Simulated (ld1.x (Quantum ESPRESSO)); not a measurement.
# nickel: TM pseudisation with PBE, scalar-relativistic reference atom.

```
Element                 : Ni (Z = 28)
Generator               : ld1.x (Quantum ESPRESSO) 7.5
Type                    : norm-conserving Troullier–Martins (Kleinman–Bylander form)
Functional              : PBE
Relativity              : scalar-relativistic
Frozen core             : [Ne] 3s2
Valence charge          : 16
Reference configuration : 3p6 3d7 4s0 4p0 (charge +3)
Partial waves           : 3p (bound): rc 1.20 bohr; 3d (bound): rc 0.85 bohr; 4s (bound, empty): rc 1.85 bohr
Local potential         : the s channel
Core correction         : a·sin(br)/r model core inside 0.45 bohr
```

All-electron outer shells of the reference configuration (PBE, scalar-relativistic, ld1.x):

| shell | level (eV) | outermost node (bohr) | outermost maximum (bohr) |
| --- | --- | --- | --- |
| 3s | -150.58 | 0.30 | 0.64 |
| 3p | -110.71 | 0.27 | 0.64 |
| 3d | -47.06 | – | 0.62 |
| 4s | -33.48 | 0.90 | 1.88 |
| 4p | -25.45 | 0.96 | 2.15 |

(1) Estimate the cutoffs (Ry, on a coarse ladder) from which the occupation-weighted sum of valence levels, in a spherical-Bessel basis at the reference potential, stays within 10 and 1 mRy of its value at 400 Ry.

(2) Does the potential have ghost states?

(3) Which valence shell sets the plane-wave cutoff?

Results:

(1) 260 Ry and over 300 Ry.

(2) No extra level below or beside the all-electron valence levels (p, d, s, f tested).

(3) 3d: its level needs 300 Ry to come within 1 mRy, against 90 Ry for 3p.

Its largest configuration-test error is -1853 meV (3p6 3d8 4s0 4p2), which is poor. 5 of 7 tests not solved or not reliable.

Cost: the calculation behind this took 1.4 s on one thread (processor not recorded).
